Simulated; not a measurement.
Fractional charge and spin in the 7s shell of einsteinium: the spin-up occupation runs from 0 to 1 and the spin-down occupation from 0 to 1; the fullest corner is Es, [Rn] 5f(up 5.5, down 5.5) 7s(up 1, down 1). Method: scalar-relativistic Kohn-Sham, r2SCAN, spin-polarised, spherical densities, finite nucleus; meta-GGA in the generalised Kohn-Sham scheme; Fermi nuclear charge, rms radius of each element as measured or else 0.836 A^(1/3) + 0.57 fm; computed with a radial shooting solver on a logarithmic mesh with Libxc functionals. Energy (eV) minus the two flat planes that join the four corners (they meet along the diagonal where the two added fractions sum to one electron); zero is where a piecewise linear energy would lie.

down \ up,0,0.5,1
0,0.000,-0.594,0.000
0.5,-0.594,0.398,-0.528
1,0.000,-0.528,0.000

Corners above the fullest one (they belong to Es+ and the next ion): (up 1, down 0) 6.230 eV, (up 0, down 1) 6.230 eV, (up 0, down 0) 18.558 eV. With half an added electron in each spin the energy lies 0.398 eV from the planes, and with half an added electron in spin up alone -0.594 eV. The planes are only a guide here: the flat-plane condition holds for ground states with one frontier orbital, while other shells are open and held unpolarised.

Timing: 6 timed runs behind this took 0.44 to 0.48 s of wall time each (median 0.45 s), on one thread (processor not recorded).
